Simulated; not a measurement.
Results of a calculation; reference values are marked as such.
Problem. Ac2.7+, configuration [Xe] 4f14 5d10 6s1.3 6p6 7s1 (fractional occupations, a model configuration). Code: a radial shooting solver on a logarithmic mesh with Libxc functionals. Model: Dirac Kohn-Sham, PBE, spin-unpolarised, spherical densities, finite nucleus; Fermi nuclear charge, rms radius 5.6697 fm. Some entries of the table are withheld. Estimate them.

orbital  occ.  eigenvalue (hartree)  <r^2> (bohr^2)
1s1/2       2             -3924.140       0.0002874
2s1/2       2             -724.4484             (1)
2p1/2       2             -698.3994             (2)
2p3/2       4             -578.9834             (3)
3s1/2       2             -181.2870         0.02752
3p1/2       2             -169.3295         0.02479
3p3/2       4             -142.0633         0.03097
3d3/2       4             -122.6838         0.02335
3d5/2       6             -117.0575         0.02500
4s1/2       2             -45.69776          0.1288
4p1/2       2             -40.34257             (4)
4p3/2       4             -33.35807             (5)
4d3/2       4             -24.70484             (6)
4d5/2       6             -23.40963             (7)
4f5/2       6             -12.07161          0.1665
4f7/2       8             -11.74536          0.1713
5s1/2       2             -10.48167          0.5714
5p1/2       2              -8.46227          0.6277
5p3/2       4              -6.89407          0.7681
5d3/2       4              -3.93719           1.009
5d5/2       6              -3.70905           1.072
6s1/2     1.3              -2.30836           2.775
6p1/2       2              -1.73039           3.448
6p3/2       4              -1.46124           4.278
7s1/2       1              -0.73126           13.34

Solution. 
(1) 2s1/2 <r^2> (bohr^2): 0.004257
(2) 2p1/2 <r^2> (bohr^2): 0.002951
(3) 2p3/2 <r^2> (bohr^2): 0.004120
(4) 4p1/2 <r^2> (bohr^2): 0.1290
(5) 4p3/2 <r^2> (bohr^2): 0.1575
(6) 4d3/2 <r^2> (bohr^2): 0.1587
(7) 4d5/2 <r^2> (bohr^2): 0.1679

Time and hardware: the calculation behind this took 0.19 s on one thread (processor not recorded).
